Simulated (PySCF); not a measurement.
The aim was a calculation of HCl₂FSi (SMILES F[SiH](Cl)Cl), singlet, geometry from GFN2-xTB with DF-MP2/def2-SVP in PySCF.

PySCF was given this input:
```python
from pyscf import gto, scf, mp

mol = gto.M(
    atom='''
Si    0.004010    0.406522    0.356339
F    -0.113682    1.653314   -0.650913
Cl   -1.624267   -0.708086    0.078774
Cl    1.677728   -0.561506   -0.125606
H     0.058174    1.011940    1.665624
''',
    basis='def2-svp',
    charge=0,
    spin=0,
    verbose=3,
)

mf = scf.RHF(mol)
mf = mf.density_fit(auxbasis='def2-universal-jkfit')
mf.kernel()

pt = mp.MP2(mf)
pt.kernel()
pt.frozen = 16
print('E(MP2) = %.10f' % pt.e_tot)
```

What the program printed (banner, timings and long lists left out):

```
converged SCF energy = -1307.65292400246
E(DFRMP2) = -1308.22407877424  E_corr = -0.571154771782612
E(SCS-DFRMP2) = -1308.20491120172  E_corr = -0.551987199265541
E(MP2) = -1308.2240787742
```

### Question
Find the mistake and give the fix.

### Answer
frozen was set behind kernel(). The run ends without an error, but with the wrong result: -1308.22408 Eh against -1308.19435 Eh for the correct input (-18.66 kcal/mol). Signs: MP2 correlation energy -0.5712 Eh in place of -0.5414 Eh. Mend: set it ahead of kernel().
```diff
-pt = mp.MP2(mf)
+pt = mp.MP2(mf, frozen=16)
 pt.kernel()
-pt.frozen = 16
 print('E(MP2) = %.10f' % pt.e_tot)
```
